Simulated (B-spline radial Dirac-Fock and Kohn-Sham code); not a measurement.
**Magnetic form factor of the 4f shell of Cf⁴⁰⁺**

System: californium as Cf⁴⁰⁺, configuration [Kr] 4d10 4f12.

Input file task.json (cfg lists n, l and occupation; rrms is the nuclear radius in fm):

```json
{"items": [{
  "Z": 98,
  "q": 40,
  "cfg": [[1, 0, 2], [2, 0, 2], [2, 1, 6], [3, 0, 2], [3, 1, 6], [3, 2, 10], [4, 0, 2], [4, 1, 6], [4, 2, 10], [4, 3, 12]],
  "A": 251,
  "rrms": 5.8435,
  "do": ["scatter"],
  "s": [0.0, 0.05, 0.1, 0.15, 0.2, 0.25, 0.3, 0.35, 0.4, 0.45, 0.5, 0.6, 0.7, 0.8, 0.9, 1.0, 1.1, 1.2, 1.4, 1.6, 1.8, 2.0, 2.5, 3.0, 3.5, 4.0, 5.0, 6.0],
  "pz": [0, 0.1, 0.15, 0.21, 0.31, 0.45, 0.65, 0.95, 1.4, 2.0, 2.9, 4.3, 6.2, 9.1, 13.0, 19.0, 28.0, 41.0, 59.0, 86.0, 130.0],
  "hv_scatter": [1000, 5000, 8047.8, 10000, 30000, 100000, 500000, 1000000]
}]}
```

Command: `python xray_run.py task.json out`

Model: Dirac-Fock densities. Program: a B-spline atomic structure program. ⟨j_K⟩ is the integral of the 4f radial density with the spherical Bessel function j_K(4πsr), s = sin θ/λ.

Hund's rules give S = 1, L = 5, J = 6 for 4f12, so g = 1.167, and the dipole approximation is F = ⟨j0⟩ + C₂⟨j2⟩ with C₂ = (2 − g)/g = 0.714.

```tsv
s (Å⁻¹)	⟨j0⟩	⟨j2⟩	⟨j4⟩	⟨j6⟩	F (dipole)
0	1.0000	0.0000	0.0000	0.0000	1.0000
0.05	0.9982	0.0007	0.0000	0.0000	0.9987
0.1	0.9926	0.0029	0.0000	0.0000	0.9947
0.15	0.9835	0.0066	0.0000	0.0000	0.9882
0.2	0.9708	0.0116	0.0001	0.0000	0.9791
0.25	0.9548	0.0179	0.0001	0.0000	0.9676
0.3	0.9356	0.0254	0.0003	0.0000	0.9537
0.35	0.9133	0.0340	0.0005	0.0000	0.9376
0.4	0.8883	0.0436	0.0008	0.0000	0.9194
0.45	0.8607	0.0540	0.0013	0.0000	0.8992
0.5	0.8308	0.0651	0.0019	0.0000	0.8773
0.6	0.7655	0.0887	0.0037	0.0001	0.8288
0.7	0.6945	0.1131	0.0064	0.0002	0.7753
0.8	0.6204	0.1372	0.0103	0.0005	0.7184
0.9	0.5454	0.1598	0.0152	0.0009	0.6595
1	0.4714	0.1800	0.0212	0.0016	0.6000
1.1	0.4003	0.1972	0.0283	0.0025	0.5411
1.2	0.3334	0.2108	0.0363	0.0039	0.4839
1.4	0.2161	0.2265	0.0538	0.0078	0.3779
1.6	0.1237	0.2275	0.0719	0.0135	0.2862
```

Radial moments of the shell: ⟨r²⟩ = 0.1003, ⟨r⁴⟩ = 0.01641, ⟨r⁶⟩ = 0.003996 in powers of bohr.

Values without a named source are computed, but for edge energies of neutral atoms, which are taken from tables.
